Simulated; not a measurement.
Species: Ac2+. Configuration: [Rn] 6d1 (not the ground configuration). All-electron calculation, scalar-relativistic Kohn-Sham, B86b exchange with PBE correlation, spin-polarised, spherical densities, finite nucleus; open shells are filled with parallel spins first (spin-orbit coupling, left out, can overturn this in heavy ions); Fermi nuclear charge, rms radius 5.6697 fm. Program: a radial shooting solver on a logarithmic mesh with Libxc functionals.

Normalised radial functions P(r) = r R(r), r in bohr:

r,5d up
0.0007693,0.0000
0.001043,0.0000
0.001424,0.0001
0.001946,0.0001
0.002637,0.0003
0.003603,0.0006
0.004922,0.0014
0.006724,0.0032
0.009113,0.0070
0.01245,0.0154
0.01701,0.0327
0.02305,0.0657
0.03149,0.1262
0.04302,0.2222
0.0583,0.3417
0.07965,0.4401
0.1088,0.4062
0.1487,0.1303
0.2015,-0.3212
0.2752,-0.6401
0.376,-0.4086
0.5096,0.3236
0.6962,1.0321
0.9512,1.1507
1.289,0.7630
1.761,0.3131
2.406,0.0759
3.287,0.0096
4.455,0.0006
6.086,0.0000
8.314,0.0000

5d up: eigenvalue -92.743 eV, 2 radial nodes at r = 0.163, 0.452 bohr, <r> = 0.960 bohr, 90 % of the charge inside 1.40 bohr.

Cost: the calculation behind this took 0.34 s on one thread (processor not recorded).
